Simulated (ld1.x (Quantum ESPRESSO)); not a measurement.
# cerium (Ce): RRKJ pseudisation with PBE, fully relativistic reference atom.

The input file (ld1.x (Quantum ESPRESSO) 7.5):

```
&input
   title='Ce', zed=58., rel=2, dft='PBE', iswitch=3,
   config='[Xe] 4f0.5 5d1.5 6s2 6p0', rel_dist='average',
   nld=7, rlderiv=3.80, eminld=-3.0, emaxld=5.0, deld=0.02
 /
 &inputp
   pseudotype=2, tm=.false., rho0=0.005, lloc=0,
   nlcc=.false.,
   file_pseudopw='Ce.UPF', file_wfcaegen='ae.wfc', file_wfcncgen='nc.wfc', file_beta='beta', file_chi='chi'
 /
4
6P  2  1   0.00   0.00  3.50  3.50  0.0
5D  3  2   1.50   0.00  2.10  2.10  0.0
4F  4  3   0.50   0.00  1.50  1.50  0.0
6S  1  0   2.00   0.00  3.15  3.15  0.0
 &test
   configts(1)='4f0.5 5d1.5 6s2 6p0'
 /
```

Command:

```bash
ld1.x < Ce.in > Ce.out
```

The program printed (shortened: banner, matrices, multipoles, cross overlaps and the repeated all-electron block are left out):

```
[... start of the log left out ...]
     s(6P/6P) =  1.000000  <r> =   5.8935  <r2> =   39.8902  r(max) =   4.8407

     ------------------------ End of All-electron run ------------------------

     --------------------- Generating NC pseudopotential ---------------------

      Generating local pot.: lloc=0, matching radius rcloc =   3.1500

     Fully relativistic calculation: |psi|^2

     Wfc 6P LC norm =  0.99998504 SC norm =  0.00001480 missing  0.00000015

     Wfc 6P LC norm =  0.99998649 SC norm =  0.00001147 missing  0.00000204

     Wfc 5D LC norm =  0.99993159 SC norm =  0.00006839 missing  0.00000002

     Wfc 5D LC norm =  0.99993449 SC norm =  0.00006402 missing  0.00000148

     Wfc 4F LC norm =  0.99963866 SC norm =  0.00036134 missing  0.00000000

     Wfc 4F LC norm =  0.99964349 SC norm =  0.00035648 missing  0.00000003

      Wfc   6P  rcut= 3.542  Estimated cut-off energy=       13.45 Ry
      This function has    0 nodes for 0 < r <    3.542
     Message from routine compute phi:
     negative determinant

      ld=   0.421141 f2ae -0.155960 faenor  0.107488
           1        1256        1255   100.94309976776991

 %%%%%%%%%%%%%%%%%%%%%%%%%%%%%%%%%%%%%%%%%%%%%%%%%%%%%%%%%%%%%%%%%%%%%%%%%%%%%%
     Error in routine compute_chi (1):
     n is too large
 %%%%%%%%%%%%%%%%%%%%%%%%%%%%%%%%%%%%%%%%%%%%%%%%%%%%%%%%%%%%%%%%%%%%%%%%%%%%%%

     stopping ...
```

The run stopped because the Bessel-function wave could not be built (negative determinant in compute_phi), and the routine for χ then failed on it.

The run took about 0.2 s on one core of a shared server CPU.
